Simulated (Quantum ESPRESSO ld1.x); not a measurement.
ld1.x (Quantum ESPRESSO 7.5) input

```
 &input
    atom='No',
    iswitch=1,
    rel=2,
    dft='PBE',
    config='[Rn] 5f12',
    rel_dist='average',
    verbosity='high',
    lsmall=.true.,
    prefix='ld1',
    max_out_wfc=37,
    file_charge='ld1.rho',
 /
```

Command: `OMP_NUM_THREADS=1 ld1.x < ld1.in > ld1.out`

Output:

```
     Program LD1 v.7.5 starts

     --------------------------- All-electron run ----------------------------

     dirac relativistic calculation

     atomic number is102.00
     dft =PBE   lsd =0 sic =0 latt =0  beta=0.20 tr2=1.0E-14
     Exchange-correlation= PBE
                           (   1   4   3   4   0   0   0)
     mesh =2155 r(mesh) = 100.18587 a.u. xmin = -8.00 dx = 0.00800
     1 Ry =  13.60569312 eV, c = 137.03599908

     n l j   nl                  e(Ry)          e(Ha)          e(eV)
     Spin orbit split results
     1 0 0.5 1S 1( 2.00)  -11028.404493348   -5514.202246674-150049.0871727
     2 0 0.5 2S 1( 2.00)   -2148.105157753   -1074.052578877 -29226.4595723
     2 1 0.5 2P 1( 2.00)   -2076.351419875   -1038.175709937 -28250.2002343
     2 1 1.5 2P 1( 4.00)   -1598.629976229    -799.314988115 -21750.4688738
     3 0 0.5 3S 1( 2.00)    -561.782813273    -280.891406637  -7643.4445592
     3 1 0.5 3P 1( 2.00)    -529.520346525    -264.760173263  -7204.4913372
     3 1 1.5 3P 1( 4.00)    -416.475849344    -208.237924672  -5666.4425993
     4 0 0.5 4S 1( 2.00)    -153.815365229     -76.907682615  -2092.7646569
     4 1 0.5 4P 1( 2.00)    -138.920764361     -69.460382181  -1890.1132883
     4 1 1.5 4P 1( 4.00)    -107.956369642     -53.978184821  -1468.8212360
     3 2 1.5 3D 1( 4.00)    -368.258917774    -184.129458887  -5010.4178250
     3 2 2.5 3D 1( 6.00)    -346.949024305    -173.474512153  -4720.4819540
     5 0 0.5 5S 1( 2.00)     -38.343647996     -19.171823998   -521.6919078
     5 1 0.5 5P 1( 2.00)     -32.152645984     -16.076322992   -437.4590344
     5 1 1.5 5P 1( 4.00)     -23.983436247     -11.991718123   -326.3112736
     4 2 1.5 4D 1( 4.00)     -85.207223761     -42.603611880  -1159.3033384
     4 2 2.5 4D 1( 6.00)     -79.791833653     -39.895916827  -1085.6232024
     6 0 0.5 6S 1( 2.00)      -8.098548841      -4.049274420   -110.1863703
     5 2 1.5 5D 1( 4.00)     -15.105226841      -7.552613421   -205.5170810
     5 2 2.5 5D 1( 6.00)     -13.903188284      -6.951594142   -189.1625132
     4 3 2.5 4F 1( 6.00)     -49.817854890     -24.908927445   -677.8064457
     4 3 3.5 4F 1( 8.00)     -48.295552178     -24.147776089   -657.0944621
     6 1 0.5 6P 1( 2.00)      -6.180039446      -3.090019723    -84.0837202
     6 1 1.5 6P 1( 4.00)      -4.790053916      -2.395026958    -65.1720036
     5 3 2.5 5F 1( 5.14)      -4.038110028      -2.019055014    -54.9412858
     5 3 3.5 5F 1( 6.86)      -3.847834253      -1.923917127    -52.3524520
     Averaged results
     1 0     1S 1( 2.00)  -11028.404493348   -5514.202246674-150049.0871727
     2 0     2S 1( 2.00)   -2148.105157753   -1074.052578877 -29226.4595723
     2 1     2P 1( 6.00)   -1757.870457444    -878.935228722 -23917.0459940
     3 0     3S 1( 2.00)    -561.782813273    -280.891406637  -7643.4445592
     3 1     3P 1( 6.00)    -454.157348404    -227.078674202  -6179.1255119
     4 0     4S 1( 2.00)    -153.815365229     -76.907682615  -2092.7646569
     4 1     4P 1( 6.00)    -118.277834548     -59.138917274  -1609.2519201
     3 2     3D 1(10.00)    -355.472981693    -177.736490847  -4836.4563024
     5 0     5S 1( 2.00)     -38.343647996     -19.171823998   -521.6919078
     5 1     5P 1( 6.00)     -26.706506159     -13.353253080   -363.3605272
     4 2     4D 1(10.00)     -81.957989696     -40.978994848  -1115.0952568
     6 0     6S 1( 2.00)      -8.098548841      -4.049274420   -110.1863703
     5 2     5D 1(10.00)     -14.384003707      -7.192001854   -195.7043403
     4 3     4F 1(14.00)     -48.947967626     -24.473983813   -665.9710265
     6 1     6P 1( 6.00)      -5.253382426      -2.626691213    -71.4759092
     5 3     5F 1(12.00)      -3.929381014      -1.964690507    -53.4619522

     final scf error:  8.8E-15 reached in  37 iterations

     Etot =  -73617.310661 Ry,  -36808.655330 Ha,-1001614.537388 eV

     Ekin =   97068.961361 Ry,   48534.480680 Ha, 1320690.500042 eV
     Encl = -196197.248918 Ry,  -98098.624459 Ha,-2669399.560351 eV
     Eh   =   26675.836849 Ry,   13337.918424 Ha,  362943.249962 eV
     Exc  =   -1164.859952 Ry,    -582.429976 Ha,  -15848.727042 eV

     normalization and overlap integrals

     s(1S/1S) =  1.000000  <r> =   0.0116  <r2> =    0.0002  r(max) =   0.0066
     LC norm =  0.83602232 + SC norm =  0.16397768 =  1.00000000
     s(1S/2S) = -0.000000
     s(1S/3S) = -0.000000
     s(1S/4S) = -0.000000
     s(1S/5S) = -0.000000
     s(1S/6S) = -0.000000
     s(2S/2S) =  1.000000  <r> =   0.0477  <r2> =    0.0028  r(max) =   0.0407
     LC norm =  0.96051876 + SC norm =  0.03948124 =  1.00000000
     s(2S/3S) = -0.000000
     s(2S/4S) = -0.000000
     s(2S/5S) =  0.000000
     s(2S/6S) = -0.000000
     s(2P/2P) =  1.000000  <r> =   0.0380  <r2> =    0.0019  r(max) =   0.0291
     LC norm =  0.96040318 + SC norm =  0.03959682 =  1.00000000
     s(2P/3P) =  0.000000
     s(2P/4P) =  0.000000
     s(2P/5P) =  0.000000
     s(2P/6P) =  0.000000
     s(2P/2P) =  1.000000  <r> =   0.0497  <r2> =    0.0030  r(max) =   0.0388
     LC norm =  0.96819126 + SC norm =  0.03180874 =  1.00000000
     s(2P/3P) =  0.000000
     s(2P/4P) =  0.000000
     s(2P/5P) =  0.000000
     s(2P/6P) =  0.000000
     s(3S/3S) =  1.000000  <r> =   0.1251  <r2> =    0.0181  r(max) =   0.1171
     LC norm =  0.98627060 + SC norm =  0.01372940 =  1.00000000
     s(3S/4S) =  0.000000
     s(3S/5S) =  0.000000
     s(3S/6S) =  0.000000
     s(3P/3P) =  1.000000  <r> =   0.1168  <r2> =    0.0161  r(max) =   0.1072
     LC norm =  0.98632170 + SC norm =  0.01367830 =  1.00000000
     s(3P/4P) =  0.000000
     s(3P/5P) =  0.000000
     s(3P/6P) =  0.000000
     s(3P/3P) =  1.000000  <r> =   0.1377  <r2> =    0.0221  r(max) =   0.1278
     LC norm =  0.98862932 + SC norm =  0.01137068 =  1.00000000
     s(3P/4P) =  0.000000
     s(3P/5P) =  0.000000
     s(3P/6P) =  0.000000
     s(4S/4S) =  1.000000  <r> =   0.2695  <r2> =    0.0822  r(max) =   0.2585
     LC norm =  0.99481916 + SC norm =  0.00518084 =  1.00000000
     s(4S/5S) =  0.000000
     s(4S/6S) =  0.000000
     s(4P/4P) =  1.000000  <r> =   0.2665  <r2> =    0.0810  r(max) =   0.2544
     LC norm =  0.99493082 + SC norm =  0.00506918 =  1.00000000
     s(4P/5P) =  0.000000
     s(4P/6P) =  0.000000
     s(4P/4P) =  1.000000  <r> =   0.3060  <r2> =    0.1064  r(max) =   0.2914
     LC norm =  0.99581660 + SC norm =  0.00418340 =  1.00000000
     s(4P/5P) =  0.000000
     s(4P/6P) =  0.000000
     s(3D/3D) =  1.000000  <r> =   0.1180  <r2> =    0.0164  r(max) =   0.0974
     LC norm =  0.98873073 + SC norm =  0.01126927 =  1.00000000
     s(3D/4D) =  0.000000
     s(3D/5D) =  0.000000
     s(3D/3D) =  1.000000  <r> =   0.1240  <r2> =    0.0179  r(max) =   0.1022
     LC norm =  0.98926138 + SC norm =  0.01073862 =  1.00000000
     s(3D/4D) =  0.000000
     s(3D/5D) =  0.000000
     s(5S/5S) =  1.000000  <r> =   0.5451  <r2> =    0.3325  r(max) =   0.5226
     LC norm =  0.99817141 + SC norm =  0.00182859 =  1.00000000
     s(5S/6S) =  0.000000
     s(5P/5P) =  1.000000  <r> =   0.5606  <r2> =    0.3533  r(max) =   0.5353
     LC norm =  0.99828208 + SC norm =  0.00171792 =  1.00000000
     s(5P/6P) =  0.000000
     s(5P/5P) =  1.000000  <r> =   0.6428  <r2> =    0.4640  r(max) =   0.6084
     LC norm =  0.99862325 + SC norm =  0.00137675 =  1.00000000
     s(5P/6P) =  0.000000
     s(4D/4D) =  1.000000  <r> =   0.2991  <r2> =    0.1031  r(max) =   0.2778
     LC norm =  0.99603728 + SC norm =  0.00396272 =  1.00000000
     s(4D/5D) =  0.000000
     s(4D/4D) =  1.000000  <r> =   0.3103  <r2> =    0.1107  r(max) =   0.2891
     LC norm =  0.99623633 + SC norm =  0.00376367 =  1.00000000
     s(4D/5D) = -0.000000
     s(6S/6S) =  1.000000  <r> =   1.1791  <r2> =    1.5509  r(max) =   1.0909
     LC norm =  0.99953676 + SC norm =  0.00046324 =  1.00000000
     s(5D/5D) =  1.000000  <r> =   0.6981  <r2> =    0.5534  r(max) =   0.6434
     LC norm =  0.99884714 + SC norm =  0.00115286 =  1.00000000
     s(5D/5D) =  1.000000  <r> =   0.7255  <r2> =    0.5976  r(max) =   0.6643
     LC norm =  0.99892096 + SC norm =  0.00107904 =  1.00000000
     s(4F/4F) =  1.000000  <r> =   0.2921  <r2> =    0.0990  r(max) =   0.2405
     LC norm =  0.99658120 + SC norm =  0.00341880 =  1.00000000
     s(4F/5F) =  0.000000
     s(4F/4F) =  1.000000  <r> =   0.2974  <r2> =    0.1025  r(max) =   0.2444
     LC norm =  0.99666361 + SC norm =  0.00333639 =  1.00000000
     s(4F/5F) = -0.000000
     s(6P/6P) =  1.000000  <r> =   1.2940  <r2> =    1.8761  r(max) =   1.1724
     LC norm =  0.99961871 + SC norm =  0.00038129 =  1.00000000
     s(6P/6P) =  1.000000  <r> =   1.5285  <r2> =    2.6147  r(max) =   1.3758
     LC norm =  0.99972793 + SC norm =  0.00027207 =  1.00000000
     s(5F/5F) =  1.000000  <r> =   0.9633  <r2> =    1.1067  r(max) =   0.7672
     LC norm =  0.99936550 + SC norm =  0.00063450 =  1.00000000
     s(5F/5F) =  1.000000  <r> =   0.9897  <r2> =    1.1704  r(max) =   0.7859
     LC norm =  0.99939480 + SC norm =  0.00060520 =  1.00000000

     LC charge = 97.02009996 + SC charge =  0.97990004 = 98.00000000

     ------------------------ End of All-electron run ------------------------
```

Run on one thread of a shared host, so times are rough (Intel(R) Xeon(R) Processor @ 2.60GHz): 0.94 s of CPU time, 0.99 s wall, 37 iterations on 2155 mesh points.
